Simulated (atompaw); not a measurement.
Logarithmic derivatives: rhenium (Re), PAW (atompaw)

atompaw 4.2.0.5 input, output lines left out:

```
Re 75
GGA-PBE scalarrelativistic loggrid 2001 logderivrange -4 5 226
6 6 5 4 0 0
6 0 0
6 1 0
5 2 4
0 0 0
c
c
c
c
c
v
c
c
c
c
v
c
c
v
c
2
2.75 2.35 2.30 1.75
y
-1.8
n
y
0.5
n
y
-1.15
n
custom polynom vanderbiltortho gaussian
3 -0.5 troulliermartins
2.75
2.75
2.45
2.75
2.75
2.75
```

The phase is arctan(r·u′/u) with u = r·R(r), unwrapped; energies in Ry, scanned from -4 to 5 Ry. A pole is an energy at which the radial function vanishes at the test radius. The pseudo phase is shifted by a multiple of π to meet the all-electron one at the reference energy, and phase errors are pseudo minus all-electron; the curves can meet again beyond the range given. Levels narrower than the energy grid can be missing from the lists of poles.

| channel | radius (bohr) | reference energy (Ry) | poles, all-electron | poles, pseudo | unbroken range about the reference energy with phases within 0.05 rad | phase error 1 Ry above the reference energy (rad) |
| --- | --- | --- | --- | --- | --- | --- |
| s | 2.76 | -2.16 | -0.57 | -0.57 | below 2.2 | -0.000 |
| p | 2.76 | -1.58 | 0.97 | 0.97 | below 3.2 | -0.001 |
| d | 2.76 | -2.43 | -2.12, 3.61 | -2.12, 3.65 | the whole range | +0.000 |

Note: ghost states, extra bound levels that the all-electron valence spectrum of the same l lacks: s at -1264.6 eV, p at -536.1 eV. A true bound ghost makes a file unfit for plane-wave use.

Phases in the s channel:

| E (Ry) | all-electron | pseudo |
| --- | --- | --- |
| -4.00 | 1.234 | 1.234 |
| -3.52 | 1.139 | 1.139 |
| -3.04 | 0.926 | 0.926 |
| -2.56 | 0.217 | 0.217 |
| -2.08 | -0.950 | -0.950 |
| -1.60 | -1.338 | -1.338 |
| -1.12 | -1.483 | -1.483 |
| -0.64 | -1.562 | -1.562 |
| -0.16 | -1.617 | -1.617 |
| 0.32 | -1.663 | -1.665 |
| 0.80 | -1.711 | -1.713 |
| 1.28 | -1.766 | -1.772 |
| 1.76 | -1.846 | -1.861 |
| 2.24 | -1.983 | -2.033 |
| 2.72 | -2.305 | -2.525 |
| 3.20 | -3.216 | -3.730 |
| 3.68 | -4.070 | -4.294 |
| 4.16 | -4.364 | -4.481 |
| 4.64 | -4.491 | -4.571 |

Run time: the atompaw run behind this took 17 s of wall time on one thread (processor not recorded).
